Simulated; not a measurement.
Results of a calculation; reference values are marked as such.
Fr II, 86 electrons, occupied as [Hg] 6p5 6d1 (not the ground configuration).

Code: a radial shooting solver on a logarithmic mesh with Libxc functionals. Model: Dirac Kohn-Sham, PBEsol, spin-unpolarised, spherical densities, point nucleus; open shells fill j = l - 1/2 first.

Energy parts (eV):
total: -661833.17
kinetic: 789662.31
electron-nucleus: -1690083.77
Hartree: 250192.71
exchange-correlation: -11604.42

Orbitals (lengths in bohr, moments of r in powers of bohr):
\begin{tabular}{lrrrrrr}
orbital & occ. & eigenvalue (eV) & <1/r> & <r^2> & <r^4> & small-component weight \\ \hline
1s1/2 & 2 & -101186.6 & 111.6 & 0.0003053 & 2.621e-07 & 1.12e-01 \\
2s1/2 & 2 & -18498.80 & 27.88 & 0.004541 & 0.00003658 & 2.61e-02 \\
2p1/2 & 2 & -17802.45 & 27.79 & 0.003165 & 0.00002127 & 2.62e-02 \\
2p3/2 & 4 & -14893.73 & 21.36 & 0.004338 & 0.00003696 & 2.26e-02 \\
3s1/2 & 2 & -4568.199 & 10.19 & 0.02938 & 0.001309 & 8.88e-03 \\
3p1/2 & 2 & -4253.000 & 10.09 & 0.02655 & 0.001123 & 8.83e-03 \\
3p3/2 & 4 & -3593.013 & 8.396 & 0.03277 & 0.001682 & 7.78e-03 \\
3d3/2 & 4 & -3084.827 & 8.299 & 0.02478 & 0.001082 & 7.67e-03 \\
3d5/2 & 6 & -2947.323 & 7.940 & 0.02645 & 0.001218 & 7.40e-03 \\
4s1/2 & 2 & -1110.930 & 4.350 & 0.1384 & 0.02756 & 3.14e-03 \\
4p1/2 & 2 & -971.6741 & 4.238 & 0.1392 & 0.02854 & 3.04e-03 \\
4p3/2 & 4 & -804.6129 & 3.653 & 0.1685 & 0.04163 & 2.64e-03 \\
4d3/2 & 4 & -580.2402 & 3.466 & 0.1711 & 0.04561 & 2.43e-03 \\
4d5/2 & 6 & -549.1703 & 3.340 & 0.1808 & 0.05081 & 2.33e-03 \\
4f5/2 & 6 & -255.7513 & 3.043 & 0.1839 & 0.06266 & 1.98e-03 \\
4f7/2 & 8 & -248.1314 & 2.996 & 0.1892 & 0.06620 & 1.94e-03 \\
5s1/2 & 2 & -229.1675 & 1.876 & 0.6298 & 0.5616 & 9.35e-04 \\
5p1/2 & 2 & -178.0430 & 1.760 & 0.6999 & 0.7085 & 8.44e-04 \\
5p3/2 & 4 & -142.1462 & 1.546 & 0.8543 & 1.059 & 7.11e-04 \\
5d3/2 & 4 & -68.5533 & 1.302 & 1.177 & 2.167 & 5.25e-04 \\
5d5/2 & 6 & -63.5686 & 1.255 & 1.255 & 2.469 & 4.96e-04 \\
6s1/2 & 2 & -36.1638 & 0.7507 & 3.418 & 17.07 & 1.97e-04 \\
6p1/2 & 2 & -23.1609 & 0.6456 & 4.553 & 31.46 & 1.47e-04 \\
6p3/2 & 3 & -18.2787 & 0.5623 & 5.821 & 51.74 & 1.15e-04 \\
6d3/2 & 1 & -5.3776 & 0.3356 & 16.63 & 484.7 & 3.97e-05 \\
6d5/2 & 0 & -5.1101 & 0.3216 & 18.02 & 566.9 & 3.65e-05 \\
\end{tabular}

The highest occupied level is 6d3/2 at -5.378 eV. The density falls to 0.001 e/bohr^3 at r = 4.55 bohr. Summed over all electrons, <r^2> = 74.50 bohr^2, which gives a Langevin (diamagnetic) susceptibility term of -59 x 10^-6 cm^3/mol.

The calculation behind this took 0.16 s on one thread (processor not recorded).
